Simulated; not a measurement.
Relaxations of different proposals for one formula. Ge2H10Si2. Multiplicity 1 throughout.

The numbers are results of PBE/def2-TZVP, restricted, not measurements.

```tsv
	start	first stationary point	final structure	point group	ΔE (kcal/mol)
A	[GeH3][SiH2][SiH2][GeH3]	minimum	same bonds	C2h	6.0
B	[SiH3][GeH]([SiH3])[GeH3]	minimum	same bonds	Cs	0.0
C	[SiH3][GeH2][SiH2][GeH3]	minimum	same bonds	Cs	3.3
D	[SiH3][SiH]([GeH3])[GeH3]	minimum	same bonds	Cs	5.3
E	[SiH3][GeH2][GeH2][SiH3]	minimum	same bonds	C2	0.8
```

ΔE is the electronic energy of the final structure above the lowest one found. Bonds are judged by distance (1.2 times the sum of covalent radii, 1.32 for bridging hydrogen, 1.5 where pieces are held stiffly; atoms across a flat four-ring of two O, N, S or halogen bridges, and doubly bridged s-block atoms, are not joined). A few starts can't show that the lowest structure is among them. Each isomer stands in the conformation that its start led to.
